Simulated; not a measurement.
Someone proposes this structure and relaxes it. [Zr(OH)3]+, multiplicity 1.

```xyz
7

Zr     0.0029    -0.0504     0.0704
O      1.7233    -0.2195    -0.5528
H      2.5699    -0.2667    -0.9476
O     -0.5608    -0.8231     1.5991
H     -0.9885    -1.2069     2.3976
O     -1.1766     1.0005    -0.9604
H     -1.5701     1.5661    -1.6063
```
Charge +1, spin multiplicity 1.

Calculation: PBE0/def2-TZVP with def2 ECPs, unrestricted.

After 5 energy evaluations the energy has fallen by 4.82 kcal/mol and the intended bonds are there, in a shape that is trigonal planar. The end point (D3h): first-order saddle, 96i cm⁻¹. The lowest imaginary mode moves mainly H5, H3, H7. The symmetry of the start probably held the run here.
Displaced along the imaginary mode, the structure relaxes by a further 2.11 kcal/mol and now the bonds are those of the previous point, in a shape that is pyramidal, angles summing to 337° (now against before: sorted bond angles differing by up to 12°). The end point (C3v): minimum.

Final distances Zr1–O2 1.868 Å, Zr1–O4 1.868 Å, Zr1–O6 1.868 Å; angles at Zr1 112, 112, 112°.

No other multiplicity that converged ends lower. At the end point <S²> = 0.00. Spin–orbit coupling is left out, which matters for heavy atoms. Bonds are judged by distance (1.2 times the sum of covalent radii, 1.32 for bridging hydrogen, 1.5 where pieces are held stiffly; atoms across a flat four-ring of two O, N, S or halogen bridges, and doubly bridged s-block atoms, are not joined).
